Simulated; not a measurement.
Starting geometry of a relaxation: CH7FSi2 (intended: SMILES FC[SiH2][SiH3]), every atom displaced at random, sigma 0.30 A.

```xyz
11

F     -1.5575    -1.7380     0.4455
C     -1.2390    -0.0445     0.6373
Si    -0.5775     0.6029    -0.2550
Si     1.9623    -0.5274    -0.0325
H     -0.9963    -0.2744     1.4147
H     -2.5190     0.2209     0.3772
H     -0.2491     2.4810     0.5199
H     -1.2146     0.7292    -2.1765
H      1.8305    -1.9429    -1.1633
H      1.9891     0.1507     1.1862
H      2.5711     0.3426    -0.9535
```
Charge 0, spin multiplicity 1.

**Question.** Where does a relaxation with B3LYP (VWN5)/def2-TZVP, restricted as run take it?

**Answer.** After 15 energy evaluations the energy has fallen by 398.6 kcal/mol and the intended bonds are there. Against the start: Newly counted as bonds: F1–C2 (1.73 → 1.41 Å), C2–H6 (1.33 → 1.09 Å), Si3–Si4 (2.79 → 2.35 Å), Si3–H7 (2.06 → 1.49 Å), Si3–H8 (2.03 → 1.48 Å), Si4–H9 (1.82 → 1.48 Å). The end point (C1): minimum.

Final geometry:
Distances (Å): F1–C2 1.407, C2–Si3 1.908, C2–H5 1.094, C2–H6 1.094, Si3–Si4 2.352, Si3–H7 1.487, Si3–H8 1.484, Si4–H9 1.482, Si4–H10 1.485, Si4–H11 1.484; angles (°): F1–C2–Si3 110.1, F1–C2–H5 107.7, F1–C2–H6 107.6, Si3–C2–H5 111.6, Si3–C2–H6 111.6, H5–C2–H6 108.0, C2–Si3–Si4 111.5, C2–Si3–H7 106.7, C2–Si3–H8 109.2, Si4–Si3–H7 110.4, Si4–Si3–H8 110.6, H7–Si3–H8 108.3, Si3–Si4–H9 111.0, Si3–Si4–H10 110.0, Si3–Si4–H11 109.6, H9–Si4–H10 108.9, H9–Si4–H11 108.7, H10–Si4–H11 108.5.

Another start of this set ends 57.4 kcal/mol lower at this level (F[SiH2]C[SiH3]; C1). Bonds are judged by distance (1.2 times the sum of covalent radii, 1.32 for bridging hydrogen, 1.5 where pieces are held stiffly; atoms across a flat four-ring of two O, N, S or halogen bridges, and doubly bridged s-block atoms, are not joined).
